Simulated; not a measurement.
Reactions of `[SiH3][SiH2]Br`.

Calculated with an electronic-structure code (gas phase, PBE0-D4/def2-TZVP geometries, no zero-point term in ΔE). CCSD(T)/CBS is the MP2 limit (def2-TZVPP, def2-QZVPP) plus CCSD(T) − MP2 in def2-TZVPP, frozen cores. Double bonds are as drawn, so ΔE can hold a change between cis and trans. For Br, Ge outer-core shells are correlated without core-valence functions, which leaves a few kJ/mol of doubt a bond. Scalar relativity is left out up to krypton. Each species was taken in one conformer, which may not be the lowest.

Problem. Order these by ΔE at CCSD(T)/CBS, lowest first. (Best estimate.)
A. `[SiH3][SiH2]Br` + `O[Si](Cl)(Cl)Cl` → `[SiH3]O[Si](Cl)(Cl)Cl` + `[SiH3]Br`
B. `[SiH3][SiH2]Br` + `OCN[SiH2]Br` → `OC[SiH2]Br` + `[SiH3]N[SiH2]Br`
C. `[SiH3][SiH2]Br` + `FCOCS` → `FCO[SiH2]Br` + `[SiH3]CS`
D. `[SiH3][SiH2]Br` + `F[Si@H](Cl)[C@H]1BO1` → `F[SiH](Cl)[SiH2][SiH3]` + `BrC1BO1`
E. `[SiH3][SiH2]Br` + `[CH3][GeH2][C]#CF` → `C[SiH2]Br` + `FC#[C][GeH2][SiH3]`
F. `[SiH3][SiH2]Br` + `OC1(F)CC1` → `O[SiH2][SiH2]Br` + `FC1CC1`
G. `[SiH3][SiH2]Br` + `F/C(Br)=C\[SiH3]` → `[SiH3][SiH](Br)Br` + `F/C=C/[SiH3]`
H. `[SiH3][SiH2]Br` + `O[SiH2]S` → `O[SiH2]S[SiH2][SiH3]` + HBr

Solution. C (-167.0 kJ/mol), G (-158.4 kJ/mol), F (-129.6 kJ/mol), A (-103.2 kJ/mol), B (-88.4 kJ/mol), E (-30.2 kJ/mol), H (+31.1 kJ/mol), D (+149.6 kJ/mol).

Largest T1 diagnostic: 0.014, for `F[Si@H](Cl)[C@H]1BO1`.

Wall-clock times of runs on species here (2 to 13 atoms): PBE0-D4/def2-TZVPP single point (25 runs), 0.5 to 7 s each on 2 to 4 threads, plus one NVIDIA H100 GPU for one of the runs; PBE0-D4/def2-TZVP vibrational analysis (18 runs), 3.5 s to 9.3 min each on 2 to 4 threads. They ran on various AMD EPYC, Arm Neoverse and Intel Xeon processors (where recorded). Some hosts and some GPUs were shared, and the program was a development build.
